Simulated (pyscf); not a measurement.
Insertion: TeH₂ + GeH₂ [singlet] -> H₃Ge–TeH

Gas phase, singlet surface, charge 0. Bonds broken: Te1–H2. Bonds formed: Te1–Ge4, H2–Ge4. PySCF, gas phase, ωB97X-D3(BJ)/def2-SVP geometries. Correlated levels are frozen-core, on RHF or UHF. ΔMP2 is the change of the MP2 total energy from the triple- to the quadruple-zeta basis.

Transition state (Å):

```xyz
6

Te     1.2192     1.4953     0.0493
H      0.5315     0.0182    -0.9458
H      2.1753     0.3192     0.7230
Ge    -1.0689    -0.2033    -0.4405
H     -1.2268    -0.3250     1.1048
H     -1.6952     1.1979    -0.7443
```

One imaginary mode, 542i cm⁻¹; descent along it reached the two sides named, in the forms told below.

| bond | change | reactant side (Å) | saddle | product side |
|---|---|---|---|---|
| Te1–H2 | breaks | 1.755 | 1.909 | 3.4 |
| Te1–Ge4 | forms | 3.0 | 2.9 | 2.532 |
| H2–Ge4 | forms | 1.874 | 1.693 | 1.534 |

Electronic energies relative to the separated reactants (eV):

```csv
level,barrier,reaction energy,reverse barrier
ωB97X-D3(BJ)/def2-TZVP,-0.45,-2.71,2.26
PBE/def2-TZVP,-0.72,-2.34,1.62
r²SCAN/def2-TZVP,-0.74,-2.55,1.81
B3LYP-D3(BJ)/def2-TZVP,-0.47,-2.27,1.80
PBE0-D3(BJ)/def2-TZVP,-0.63,-2.52,1.89
M06-2X/def2-TZVP,-0.34,-2.39,2.05
ωB97M-D3(BJ)/def2-TZVP,-0.21,-2.24,2.03
HF/def2-TZVP,0.47,-2.16,2.63
MP2/def2-QZVPP,-0.62,-2.66,2.04
CCSD/def2-TZVPP,-0.20,-2.36,2.16
CCSD(T)/def2-TZVPP,-0.37,-2.42,2.05
CCSD(T)/def2-TZVPP + ΔMP2(QZVPP),-0.45,-2.43,1.98
```

With CCSD(T)/def2-TZVPP + ΔMP2(QZVPP) energies and thermal terms (ideal gas, 1 atm, RRHO with modes under 100 cm⁻¹ raised to 100, one conformer, R ln 2 for chiral ones without a mode under 150 cm⁻¹), in eV:

| T (K) | ΔH‡ | ΔG‡ | ΔH | ΔG |
|---|---|---|---|---|
| 298 | -0.42 | -0.01 | -2.28 | -1.85 |
| 600 | -0.41 | 0.40 | -2.26 | -1.42 |
| 900 | -0.38 | 0.81 | -2.23 | -1.01 |
| 1200 | -0.36 | 1.20 | -2.18 | -0.61 |

On the reactant side the descent ends in an adduct with a Ge–Te, Ge–H contact, 0.49 eV under the separated species and 0.04 eV under the saddle at ωB97X-D3(BJ)/def2-TZVP. At ωB97X-D3(BJ)/def2-TZVP, B3LYP-D3(BJ), M06-2X, ωB97M-D3(BJ)/def2-TZVP, CCSD, CCSD(T), CCSD(T) the saddle lies under the separated reactants, which points to a path from their complex (located at ωB97X-D3(BJ) alone). At PBE, r²SCAN, PBE0-D3(BJ) and MP2 it lies under them too. All levels are single points at the ωB97X-D3(BJ)/def2-SVP saddle, and the adduct's energy was computed at ωB97X-D3(BJ) alone, so the other levels' barriers from the adduct are not known here. What is counted as formed (Ge–Te, Ge–H) is already present as a longer contact in the reactant adduct; forming that adduct is a step of its own. This is the saddle that the search found; another between the same sides may lie lower. The CCSD(T) − MP2 part came from the unnamed code, without density fitting, on the same reference. The frozen core leaves the outer d or s,p core shells of the metals and heavy elements correlated in the MP2 and CC values, and def2-TZVPP describes them poorly, which can shift differences by a few kcal/mol. Elements up to Kr have no core potential and no relativistic terms here. Elements past Kr carry the def2 core potentials, without spin-orbit coupling.
